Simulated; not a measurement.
Pa LXXXVII, configuration [He] 2s2 2p1. Calculated with a radial shooting solver on a logarithmic mesh with Libxc functionals: scalar-relativistic Kohn-Sham, PBE, spin-polarised, spherical densities, finite nucleus; open shells are filled with parallel spins first (spin-orbit coupling, left out, can overturn this in heavy ions); Fermi nuclear charge, rms radius 5.6995 fm.

Radial electron density D(r) = 4 pi r^2 rho(r):

```
   r/bohr * D(r) (the largest magnitude, 122, reaches the edge; | marks zero)
0.0009653 |        *
  0.00116 |          *
 0.001395 |             *
  0.00169 |                 *
 0.002031 |                     *
 0.002442 |                          *
 0.002935 |                               *
 0.003556 |                                     *
 0.004274 |                                           *
 0.005138 |                                                *
 0.006225 |                                                    *
 0.007483 |                                                      *
 0.008995 |                                                     *
  0.01081 |                                                  *
   0.0131 |                                           *
  0.01575 |                                    *
  0.01893 |                            *
  0.02275 |                       *
  0.02757 |                     *
  0.03314 |                      *
  0.03983 |                        *
  0.04788 |                         *
  0.05801 |                     *
  0.06973 |              *
  0.08382 |        *
   0.1016 |  *
   0.1221 |*
   0.1467 *
   0.1764 *
```

D(r) has 2 maxima, at r = 0.00791, 0.0442 bohr, and minima at 0.0276 bohr, inside which lie 2.15 electrons.

The run behind this took 0.08 s on one thread (processor not recorded).
